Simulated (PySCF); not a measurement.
**A fit for the ¹⁵N shielding**

GIAO PBE0/pcSseg-1 on GFN2-xTB geometries (PySCF, gas phase, non-relativistic):

```tsv
SMILES	Hirshfeld charge (e) of N	σ(N) (ppm)
C=C[C@@H](O[SiH3])O[SiH2]C#N	-0.198	-90.6
C=C[C@@H](CC)O[SiH2]C#N	-0.200	-92.6
C=C[C@H](O[SiH2]C#N)C(C)C	-0.197	-94.5
C=C[C@H](O[SiH2]C#N)C(=O)O	-0.213	-83.1
C=CCO[SiH2]C#N	-0.195	-93.5
C=C[C@H](C)O[SiH2]C#N	-0.199	-93.7
C=C[C@H](O[SiH2]C#N)C(C)=O	-0.213	-84.8
C=CC(C=C)O[SiH2]C#N	-0.198	-96.6
```

(1) Fit σ(N) as a line in the Hirshfeld charge of N. How well does it hold?

(2) A further member, `C=C[C@@H](C=O)O[SiH2]C#N`, has x = -0.207. What does the line predict, and what does the calculation give?

Results:

(1) σ = -215.4 − 616.0 x, with x in e; correlation -0.92, rms deviation 1.7 ppm, largest 3.2 ppm at `C=CC(C=C)O[SiH2]C#N`. A charge says how many electrons sit at the atom, not how easily they circulate, so such a line holds only within like compounds.

(2) The line gives -87.9 ppm; the calculation -86.7 ppm, a difference of 1.2 ppm, within the usual scatter of the fit.

Cost: 9 timed runs behind this (PBE0/pcSseg-1 NMR shielding; inputs of 14 to 23 atoms) took 46 s to 1.8 min of wall time each (median 75 s), on one thread of Arm Neoverse N1. The hosts were shared with other jobs, which can slow a run.
